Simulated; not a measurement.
C$_{3}$H$_{9}$ClSn (`[CH3][Sn]([CH3])([CH3])[Cl]`), charge 0, multiplicity 1.

Question: Give a relaxed structure at PBE0-D4/def2-TZVP (the Gaussian-basis code of the program). (Estimate.)

Answer: The calculation gave: 
Z-matrix (Å, degrees):
```
C
Sn 1 2.133
H 1 1.090 2 109.6
H 1 1.090 2 109.6 3 119.6
H 1 1.091 2 110.3 3 -120.2
C 2 2.133 1 113.6 3 54.2
C 2 2.133 1 113.6 3 -173.9
Cl 2 2.359 1 104.9 3 -59.9
H 6 1.091 2 110.3 1 65.9
H 6 1.090 2 109.6 1 -173.9
H 6 1.090 2 109.6 1 -54.3
H 7 1.091 2 110.3 1 -66.4
H 7 1.090 2 109.6 1 173.5
H 7 1.090 2 109.6 1 53.9
```
Point group C3v.
This is one stationary point; other conformers may exist.

Wall time of a run on this molecule: PBE0-D4/def2-TZVP vibrational analysis, 2.7 min. It ran on one NVIDIA H100 GPU, with 2 threads of AMD EPYC 7R13. Shared host and GPU; development build.
